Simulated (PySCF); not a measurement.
# PaC: energy against distance

Set-up: basis Pa ANO-RCC-VDZP, C ANO-RCC-VDZP; spin-free X2C with a Gaussian nucleus; PySCF 2.14. Energies in eV from Pa (5f2 6d1 7s2) + C in their ground configurations at the same level. All curves are PBE0. state 1: quartet, about 1.6 electrons in the 5f shell (Mulliken), real f orbitals that mix terms; state 2: Ms = 0.5 determinant of mixed spin, about 1.7 electrons in the 5f shell (Mulliken), real f orbitals that mix terms, a second solution, started from another occupation; state 3: sextet, about 1.7 electrons in the 5f shell (Mulliken), real f orbitals that mix terms, a second solution, started from another occupation.

| R (Å) | state 1 | state 2 | state 3 |
| --- | --- | --- | --- |
| 1.615 | -3.751 | -3.393 | -0.464 |
| 1.690 | -4.785 | -4.390 | -1.974 |
| 1.765 | -5.342 | -5.009 | -3.052 |
| 1.822 | -5.548 | -5.257 | -3.631 |
| 1.878 | -5.605 | -5.356 | -4.046 |
| 1.934 | -5.545 | -5.338 | -4.322 |
| 2.010 | -5.324 | -5.172 | -4.517 |
| 2.103 | -4.887 | -4.805 | -4.540 |
| 2.216 | -4.217 | -4.234 | -4.337 |

Task: Put a parabola through the three lowest points of the state 2 curve and estimate Re, k and ωe (reduced mass 11.41 u; 1 eV/Å² = 0.16022 mdyn/Å; ωe = 1302.8·√(k/μ) cm⁻¹).

Result: Through R = 1.822, 1.878, 1.934 Å the second-order coefficient is 18.7 eV/Å², so Re ≈ 1.897 Å, k ≈ 5.98 mdyn/Å and ωe ≈ 943 cm⁻¹. A polynomial fit of higher order to the unrounded PBE0 energies gives Re = 1.895 Å, k = 5.52 mdyn/Å, ωe = 907 cm⁻¹; anharmonicity and rounding make the difference.

The higher-order fit for each curve: state 2: Re = 1.895 Å, ωe = 907 cm⁻¹, minimum 5.36 eV below the ground-state fragments; state 3: Re = 2.066 Å, ωe = 741 cm⁻¹, minimum 4.56 eV below the ground-state fragments. State 1 gave no clean fit.

⟨S²⟩ of the unrestricted solution departs from its pure value on part of the curve, where spin states mix. These are scalar-relativistic numbers at best; spin–orbit coupling would shift them, the dissociation energy most. With d or f electrons several states lie close, and the lowest PBE0 determinant need not be the measured ground state.
